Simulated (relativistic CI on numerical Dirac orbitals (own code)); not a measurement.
# Lv74+: computed level list

Calculated at this level of theory: Dirac-Coulomb-Breit CI, separate exchange-only KLI orbitals for each configuration, model QED, unscaled Slater integrals (own radial code, finite nucleus).

Configurations in the expansion (outside the closed core [Ar] 3d10): 4s2.4p6.4d6, 4s2.4p6.4d5.4f, 4s2.4p5.4d7, 4s2.4p4.4d8, 4s.4p6.4d7, 4s.4p6.4d6.4f, 4s2.4p6.4d5.5s, 4p6.4d8, 4s2.4p6.4d5.5p, 4s2.4p6.4d4.5s2, 4s2.4p6.4d5.5d, 4s2.4p4.4d7.5s, 4s2.4p6.4d5.6s, 4s.4p6.4d6.5s, 4s.4p6.4d5.5s2, 4p6.4d7.5s. Levels of other configurations are missing.

The lowest level is 4s2.4p6.4d6 3F_4, with 43 % of that term; Hund's rules for 4s2.4p6.4d6 give 5D with J = 4, of which the calculation keeps J, while another term leads.

| No. | Configuration | Term | J | E (eV) | % | Landé g | Lifetime (s) |
| --- | --- | --- | --- | --- | --- | --- | --- |
| 1 | 4s2.4p6.4d6 | 3F | 4 | 0.000 | 43 | 1.199 |  |
| 2 | 4s2.4p6.4d6 | 3P | 2 | 5.905 | 34 | 1.209 | 4.80e+01 |
| 3 | 4s2.4p6.4d6 | 3P | 0 | 21.094 | 60 |  | 1.09e-01 |
| 4 | 4s2.4p6.4d6 | 5D | 3 | 179.662 | 51 | 1.287 | 1.36e-08 |
| 5 | 4s2.4p6.4d6 | 5D | 4 | 179.905 | 47 | 1.183 | 1.59e-08 |
| 6 | 4s2.4p6.4d6 | 5D | 1 | 183.183 | 38 | 1.187 | 1.16e-08 |
| 7 | 4s2.4p6.4d6 | 3G | 5 | 186.361 | 63 | 1.125 | 7.31e-08 |
| 8 | 4s2.4p6.4d6 | 3H | 6 | 186.761 | 62 | 1.089 | 4.38e-05 |
| 9 | 4s2.4p6.4d6 | 3F | 2 | 191.270 | 46 | 1.013 | 2.58e-08 |
| 10 | 4s2.4p6.4d6 | 3D | 3 | 192.798 | 36 | 1.073 | 4.78e-08 |
| 11 | 4s2.4p6.4d6 | 3P | 0 | 198.425 | 50 |  | 1.73e-06 |
| 12 | 4s2.4p6.4d6 | 3P | 1 | 203.511 | 77 | 1.297 | 3.22e-08 |
| 13 | 4s2.4p6.4d6 | 1G | 4 | 203.771 | 52 | 1.048 | 1.39e-06 |
| 14 | 4s2.4p6.4d6 | 3F | 3 | 204.426 | 59 | 1.050 | 7.80e-08 |
| 15 | 4s2.4p6.4d6 | 1D | 2 | 204.929 | 33 | 1.112 | 2.49e-07 |
| 16 | 4s2.4p6.4d6 | 5D | 2 | 362.985 | 66 | 1.401 | 7.11e-09 |
| 17 | 4s2.4p6.4d6 | 5D | 0 | 364.459 | 68 |  | 6.29e-09 |
| 18 | 4s2.4p6.4d6 | 3H | 4 | 367.418 | 42 | 1.106 | 9.45e-09 |
| 19 | 4s2.4p6.4d6 | 5D | 3 | 369.106 | 40 | 1.197 | 9.64e-09 |
| 20 | 4s2.4p6.4d6 | 3H | 5 | 371.198 | 63 | 1.080 | 1.53e-08 |
| 21 | 4s2.4p6.4d6 | 1I | 6 | 373.952 | 62 | 1.049 | 2.79e-08 |
| 22 | 4s2.4p6.4d6 | 3D | 1 | 376.201 | 51 | 0.974 | 1.12e-08 |
| 23 | 4s2.4p6.4d6 | 3F | 3 | 376.249 | 44 | 0.995 | 1.38e-08 |
| 24 | 4s2.4p6.4d6 | 1G | 4 | 378.737 | 46 | 1.032 | 2.04e-08 |
| 25 | 4s2.4p6.4d6 | 3F | 2 | 379.609 | 35 | 1.048 | 1.76e-08 |
| 26 | 4s2.4p6.4d5.4f | 3H° | 4 | 386.031 | 22 | 1.017 | 3.91e-11 |
| 27 | 4s2.4p6.4d6 | 3F | 2 | 388.412 | 62 | 0.907 | 1.14e-08 |
| 28 | 4s2.4p6.4d5.4f | 3G° | 3 | 388.895 | 21 | 1.032 | 3.60e-11 |
| 29 | 4s2.4p6.4d5.4f | 3F° | 2 | 391.862 | 26 | 1.006 | 1.97e-10 |
| 30 | 4s2.4p6.4d6 | 3F | 4 | 392.783 | 62 | 1.151 | 1.91e-08 |
| 31 | 4s2.4p6.4d5.4f | 3H° | 5 | 396.119 | 20 | 1.034 | 1.38e-09 |
| 32 | 4s2.4p6.4d5.4f | 3D° | 1 | 398.791 | 27 | 1.051 | 2.40e-11 |
| 33 | 4s2.4p6.4d5.4f | 3P° | 0 | 400.393 | 48 |  | 2.70e-08 |
| 34 | 4s2.4p6.4d6 | 1D | 2 | 404.272 | 68 | 1.042 | 2.36e-08 |
| 35 | 4s2.4p6.4d6 | 1S | 0 | 417.899 | 75 |  | 1.97e-08 |
| 36 | 4s2.4p6.4d5.4f | 3F° | 4 | 452.912 | 28 | 1.163 | 4.30e-12 |
| 37 | 4s2.4p6.4d5.4f | 3H° | 6 | 454.406 | 32 | 1.168 | 2.11e-08 |
| 38 | 4s2.4p6.4d5.4f | 3D° | 2 | 461.457 | 23 | 1.167 | 2.68e-12 |
| 39 | 4s2.4p6.4d5.4f | 3G° | 5 | 467.759 | 26 | 1.146 | 8.61e-13 |
| 40 | 4s2.4p6.4d5.4f | 3F° | 3 | 469.798 | 20 | 1.143 | 1.22e-12 |
| 41 | 4s2.4p6.4d5.4f | 3D° | 1 | 483.203 | 30 | 1.037 | 1.41e-12 |
| 42 | 4s2.4p5.4d7 | 5G° | 6 | 520.739 | 53 | 1.231 | 2.17e-11 |
| 43 | 4s2.4p5.4d7 | 3P° | 0 | 527.167 | 59 |  | 2.02e-11 |
| 44 | 4s2.4p5.4d7 | 3G° | 5 | 527.775 | 41 | 1.203 | 1.70e-12 |
| 45 | 4s2.4p5.4d7 | 3D° | 3 | 529.167 | 45 | 1.208 | 2.73e-12 |
| 46 | 4s2.4p5.4d7 | 3F° | 4 | 539.957 | 43 | 1.234 | 1.81e-12 |
| 47 | 4s2.4p5.4d7 | 3P° | 2 | 540.199 | 30 | 1.247 | 1.55e-12 |
| 48 | 4s2.4p5.4d7 | 3F° | 4 | 544.158 | 40 | 1.197 | 2.20e-12 |
| 49 | 4s2.4p5.4d7 | 3P° | 2 | 544.777 | 29 | 1.200 | 2.05e-12 |
| 50 | 4s2.4p5.4d7 | 3D° | 3 | 546.434 | 26 | 1.230 | 1.02e-12 |
| 51 | 4s2.4p6.4d6 | 3P | 1 | 551.523 | 55 | 1.488 | 4.95e-09 |
| 52 | 4s2.4p5.4d7 | 3P° | 1 | 551.877 | 19 | 1.268 | 1.23e-12 |
| 53 | 4s2.4p5.4d7 | 3D° | 3 | 553.610 | 45 | 1.211 | 2.75e-12 |
| 54 | 4s2.4p6.4d6 | 1G | 4 | 561.177 | 31 | 1.031 | 7.57e-09 |
| 55 | 4s2.4p6.4d5.4f | 3H° | 4 | 561.966 | 21 | 1.040 | 5.30e-11 |
| 56 | 4s2.4p5.4d7 | 1P° | 1 | 563.190 | 21 | 1.052 | 1.96e-12 |
| 57 | 4s2.4p6.4d5.4f | 3G° | 3 | 563.297 | 22 | 1.036 | 1.75e-11 |
| 58 | 4s2.4p6.4d5.4f | 3F° | 2 | 564.934 | 22 | 1.012 | 2.32e-11 |
| 59 | 4s2.4p6.4d6 | 1D | 2 | 564.991 | 25 | 1.154 | 7.66e-09 |
| 60 | 4s2.4p6.4d5.4f | 3H° | 5 | 566.732 | 24 | 1.002 | 4.77e-11 |
| 61 | 4s2.4p6.4d5.4f | 3I° | 6 | 566.756 | 30 | 0.990 | 6.73e-11 |
| 62 | 4s2.4p6.4d6 | 3F | 3 | 566.916 | 35 | 1.063 | 7.83e-09 |
| 63 | 4s2.4p6.4d5.4f | 5D° | 0 | 567.408 | 34 |  | 2.91e-11 |
| 64 | 4s2.4p6.4d5.4f | 3D° | 1 | 567.446 | 22 | 0.949 | 3.30e-12 |
| 65 | 4s2.4p6.4d5.4f | 3I° | 5 | 568.698 | 19 | 1.063 | 9.28e-11 |
| 66 | 4s2.4p6.4d5.4f | 5H° | 3 | 569.451 | 22 | 0.929 | 1.03e-11 |
| 67 | 4s2.4p6.4d5.4f | 3G° | 4 | 570.173 | 21 | 1.060 | 2.39e-11 |
| 68 | 4s2.4p6.4d5.4f | 3K° | 7 | 570.648 | 31 | 1.015 | 1.93e-10 |
| 69 | 4s2.4p6.4d5.4f | 5G° | 2 | 570.658 | 43 | 0.763 | 8.20e-11 |
| 70 | 4s2.4p6.4d5.4f | 3F° | 3 | 572.733 | 24 | 1.051 | 5.90e-11 |

Energies count from the lowest computed level; ° marks odd parity; lifetimes are radiative, by E1, M1, E2, M2 decay to levels of this space only.

The mean weight of the leading LS term, summed over parents, in these 70 levels is 40 %, and that of the leading jj configuration (from the same eigenvectors) 96 %, so jj coupling describes them better and the LS labels are nominal.

At this charge energies of transitions that change n are usually good to better than 1 %, and those within a shell (Δn = 0) to a few per cent.

LS names give the leading component of a level, which can be under half, so a name can repeat, a term be missing and a line seem to break the LS rules.

Time and hardware: the run behind this took 2.3 s (wall time) on one thread (processor not recorded).
